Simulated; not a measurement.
Results of the Gaussian-basis code of the program.

A structure relaxed at PBE0-D4/def2-TZVP, charge 0, multiplicity 1:

| atom | x (Å) | y (Å) | z (Å) |
| --- | --- | --- | --- |
| C1 | -0.799 | -0.363 | -1.553 |
| Ta2 | 0.672 | -0.547 | 0.004 |
| C3 | 0.212 | 0.901 | 1.525 |
| O4 | 0.379 | -2.071 | 0.726 |
| F5 | 2.435 | -0.402 | -0.634 |
| H6 | -1.798 | -0.354 | -1.101 |
| H7 | -0.668 | 0.565 | -2.120 |
| H8 | -0.771 | -1.204 | -2.252 |
| H9 | 0.779 | 0.731 | 2.445 |
| H10 | -0.851 | 0.824 | 1.783 |
| H11 | 0.410 | 1.922 | 1.178 |

Problem. Give its formula and SMILES.

Solution. C2H6FOTa, `[CH3][Ta]([CH3])(=[O])[F]`.

Problem. Point group (tolerance 0.08 Å, 0.16 Å for H)?

Solution. Cs.

Problem. Summarise the bond lengths by kind.

Solution. 2 × C–Ta 2.150 Å; 6 × C–H 1.094 to 1.097 Å; 1 × O–Ta 1.712 Å; 1 × F–Ta 1.881 Å.

Wall-clock times of runs on this molecule (11 atoms): PBE0-D4/def2-TZVP relaxation, 19 s; PBE0-D4/def2-TZVP vibrational analysis, 2.1 min. They ran on 4 threads of Arm Neoverse V2. The hosts were shared with other jobs. The program was a development build.
